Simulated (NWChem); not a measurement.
```tsv
	SMILES	formula	geometry optimised at
A	[SiH3]N[SiH](F)F	Si2NH5F2	PBE0/def2-SVP
B	[AlH2][AsH2]	AlAsH4	PBE0/def2-SVP
C	COC=C=CF	C4H5FO	PBE0/def2-SVP
D	ClC(Br)Br	CHBr2Cl	PBE-D3(BJ)/def2-SVP
```

Q: Rank by dipole moment, lowest first, as NWChem gives it at PBE/6-31G*. Flexible species stand in one conformer each, which need not be the lowest.

A: B (0.63 D), D (1.10 D), C (1.39 D), A (2.51 D)
